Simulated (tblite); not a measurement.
Parent: `[CH3:1][Si@@H:2]([Cl:3])[CH2:4][C:5]#[N:6]` with C1–Si2–C4–C5 59°, C3H6ClNSi.

Structures optimised with GFN2-xTB, isolated species. One conformer each, not checked by frequencies here.

```json
{"coordinate of the parent": "C1–Si2", "value": "1.895 Å"}
{"coordinate of the parent": "Si2–Cl3", "value": "2.027 Å"}
{"coordinate of the parent": "Si2–C4", "value": "1.925 Å"}
{"coordinate of the parent": "C4–C5", "value": "1.429 Å"}
{"coordinate of the parent": "C5≡N6", "value": "1.144 Å"}
{"coordinate of the parent": "C1–Si2–Cl3", "value": "110.2°"}
{"coordinate of the parent": "C1–Si2–C4", "value": "109.0°"}
{"coordinate of the parent": "Cl3–Si2–C4", "value": "106.4°"}
{"coordinate of the parent": "Si2–C4–C5", "value": "111.1°"}
{"coordinate of the parent": "C4–C5–N6", "value": "178.7°"}
```

Q: How does the shared frame change in `[H]/[N:8]=[CH:7]\[CH2:6][Si@@H:4]([CH2:3][C:2]#[N:1])[Cl:5]` with C2–C3–Si4–Cl5 -172°, C3–Si4–C6–C7 -54°, Si4–C6–C7–N8 95°, C4H7ClN2Si? Atoms pair as C1 = C6, Si2 = Si4, Cl3 = Cl5, C4 = C3, C5 = C2, N6 = N1 (parent first).

A: 
```json
{"parent": "C1–Si2", "relative": "C6–Si4", "value in the relative": "1.914 Å", "change": "+0.019"}
{"parent": "Si2–Cl3", "relative": "Si4–Cl5", "value in the relative": "2.019 Å", "change": "-0.008"}
{"parent": "Si2–C4", "relative": "Si4–C3", "value in the relative": "1.922 Å", "change": "-0.003"}
{"parent": "C4–C5", "relative": "C3–C2", "value in the relative": "1.430 Å", "change": "+0.001"}
{"parent": "C5≡N6", "relative": "C2≡N1", "value in the relative": "1.144 Å", "change": "0.000"}
{"parent": "C1–Si2–Cl3", "relative": "C6–Si4–Cl5", "value in the relative": "110.8°", "change": "+0.6"}
{"parent": "C1–Si2–C4", "relative": "C6–Si4–C3", "value in the relative": "107.4°", "change": "-1.6"}
{"parent": "Cl3–Si2–C4", "relative": "Cl5–Si4–C3", "value in the relative": "107.4°", "change": "+1.0"}
{"parent": "Si2–C4–C5", "relative": "Si4–C3–C2", "value in the relative": "110.4°", "change": "-0.7"}
{"parent": "C4–C5–N6", "relative": "C3–C2–N1", "value in the relative": "177.9°", "change": "-0.8"}
```

Of the parent's bonds, C1–Si2 changes most (+0.019 Å). Bonds of the relative outside the shared frame: C6–C7 1.497, C7=N8 1.252 Å. Point group C1 → C1.

All values are computed, not measured.

Timing: of two timed runs behind this (GFN2-xTB geometry optimisation; inputs of 12 to 15 atoms), the shorter needed 0.61 s of wall time and the longer 0.67 s, on one thread of Arm Neoverse V1. The hosts were shared with other jobs.
